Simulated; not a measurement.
Input (CCSD(T)/aug-cc-pVDZ):

Input:
```yaml
crystal:
  periodic: [false, false, false]
  atoms:
    - {symbol: B, position_ang: [0.75463725, 0.20854978, 0.04226581]}
    - {symbol: N, position_ang: [-0.50761348, -0.14028287, -0.02843047]}
    - {symbol: H, position_ang: [1.87925560, 0.51934666, 0.10525356]}
    - {symbol: H, position_ang: [-1.28046013, 0.52232676, 0.05508646]}
    - {symbol: H, position_ang: [-0.81868737, -1.10244223, -0.17265575]}
basis:
  gaussian:
    orbitals: aug-cc-pVDZ
total_charge: 1
magnetization: {spin_polarized: false}
correlation: {method: ccsd_t, electrons: outside_noble_gas}
output: {forces: true}
```

Output:

```
WARN dft: RAYON_NUM_THREADS=1 ignored (pool sized by the plan → 1); use --threads N
Functional definition: HF
integrals: 0.05 GiB planned
709 factors; integrals over basis functions are off by at most 8.3e-4 eV
mean field: 0.13 GiB planned
mean field evaluation 1: about -2187.3153 eV, gradient 5.8e1 eV
mean field evaluation 2: about -2187.3146 eV, gradient 5.8e1 eV
mean field evaluation 4: about -2193.9419 eV, gradient 2.7e0 eV
mean field evaluation 8: about -2193.9757 eV, gradient 4.7e-4 eV
mean field evaluation 16: about -2193.9761 eV, gradient 1.9e-1 eV
mean field -2193.97565954 eV, -80.6271183580 hartree, gradient 2.7e-6 eV, S^2 0.000000; 0 other end points of the search recorded, 0 dependent functions left out
2 core orbitals not correlated
reference -2193.97565954 eV, -80.6271183580 hartree; 5, 5 occupied and 66, 66 virtual orbitals, 709 factors
densities: 0.24 GiB planned
second order -6.45986026 eV of doubles, -0.00000000 eV of singles
coupled cluster: 0.19 GiB planned
cycle   1  -6.81782592 eV  change   -3.6e-1 eV  update   5.8e-2
cycle   2  -7.00822006 eV  change   -1.9e-1 eV  update   1.9e-2
cycle   3  -7.04996216 eV  change   -4.2e-2 eV  update   9.3e-3
cycle   4  -7.04642783 eV  change    3.5e-3 eV  update   2.8e-3
cycle   5  -7.04692254 eV  change   -4.9e-4 eV  update   9.1e-4
cycle   6  -7.04683496 eV  change    8.8e-5 eV  update   2.4e-4
cycle   7  -7.04679150 eV  change    4.3e-5 eV  update   5.9e-5
cycle   8  -7.04680341 eV  change   -1.2e-5 eV  update   2.1e-5
cycle   9  -7.04680144 eV  change    2.0e-6 eV  update   4.9e-6
perturbative correction -0.20606741 eV, -0.0075728376 hartree
the calculation of the forces begins
Total energy: -2201.22852839 eV, -80.8936563721 hartree
Atom 0 at     0.754637     0.208550     0.042266 Å, force     0.808298     0.223379     0.045271 eV/Å
Atom 1 at    -0.507613    -0.140283    -0.028430 Å, force    -0.983996    -0.271935    -0.055112 eV/Å
Atom 2 at     1.879256     0.519347     0.105254 Å, force     0.357544     0.098810     0.020025 eV/Å
Atom 3 at    -1.280460     0.522327     0.055086 Å, force    -0.155954     0.203689     0.026980 eV/Å
Atom 4 at    -0.818687    -1.102442    -0.172656 Å, force    -0.025891    -0.253943    -0.037165 eV/Å
Dipole moment:     0.088509     0.024460     0.004957 e Å
```
